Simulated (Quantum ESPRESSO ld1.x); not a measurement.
All-electron atom: neutral californium in [Rn] 5f10 7s2.

Calculated with ld1.x of Quantum ESPRESSO 7.5: Dirac Kohn-Sham, OLYP, spin-unpolarised, spherical densities, point nucleus; open shells fill j = l - 1/2 first.

Energy parts (Ry):
part                      energy
total                  -66239.22
kinetic                 84612.56
electron-nucleus      -174241.53
Hartree                 24490.75
exchange-correlation    -1101.00

Orbitals (lengths in bohr, moments of r in powers of bohr; <r^-3> diverges for s and p1/2):
orbital  occ.  eigenvalue (Ry)      <r>      <r^2>  <r^-3>
1s1/2       2         -9954.73  0.01237  0.0002171       -
2s1/2       2         -1905.76  0.05106   0.003165       -
2p1/2       2         -1840.35  0.04099   0.002151       -
2p3/2       4         -1452.87  0.05208   0.003309   44560
3s1/2       2         -490.640   0.1334    0.02055       -
3p1/2       2         -461.111   0.1249    0.01835       -
3p3/2       4         -370.311   0.1448    0.02439   11370
3d3/2       4         -325.181   0.1243    0.01814    2038
3d5/2       6         -307.479   0.1301    0.01973    1508
4s1/2       2         -129.446   0.2883    0.09401       -
4p1/2       2         -115.938   0.2857    0.09308       -
4p3/2       4         -91.4931   0.3239     0.1192    3109
4d3/2       4         -70.5031   0.3181     0.1165   530.7
4d5/2       6         -66.1186   0.3291     0.1245   381.0
4f5/2       6         -38.4357   0.3128     0.1139   97.86
4f7/2       8         -37.2325   0.3181     0.1177   90.77
5s1/2       2         -29.4385   0.5891     0.3882       -
5p1/2       2         -23.9554   0.6084     0.4160       -
5p3/2       4         -17.7340   0.6893     0.5336   786.4
5d3/2       4         -9.79963   0.7576     0.6521   114.1
5d5/2       6         -8.87643   0.7856     0.7013   80.37
5f5/2       6         -0.35183    1.176      1.738   10.30
5f7/2       4         -0.23262    1.229      1.931   9.140
6s1/2       2         -4.11542    1.303      1.901       -
6p1/2       2         -2.50949    1.458      2.395       -
6p3/2       4         -1.55407    1.736      3.415   111.3
6d3/2       0         -0.05616    3.997      21.62   3.856
6d5/2       0         -0.02999    5.067      35.41   1.895
7s1/2       2         -0.26627    4.015      18.54       -
7p1/2       0         -0.08287    6.156      44.76       -
7p3/2       0         -0.05365    7.654      67.98   3.113

The highest occupied level is 5f7/2 at -3.165 eV. For comparison, the ionisation energy in NIST's Atomic Spectra Database is 6.282 eV (measured). In exact Kohn-Sham theory the highest level is minus the ionisation energy, but local and semilocal functionals leave it too shallow, through self-interaction and a potential that decays too fast; potentials with the right tail come closer. Summed over all electrons, <r^2> = 92.13 bohr^2, which gives a Langevin (diamagnetic) susceptibility term of -73 x 10^-6 cm^3/mol. The density falls to 0.001 e/bohr^3 at r = 5.07 bohr.

Beside tabulated values, note that spin-unpolarised runs miss the spin-polarisation part of the exchange energy of open shells.

Cost: the calculation behind this took 1.3 s (wall time) on one thread (processor not recorded).
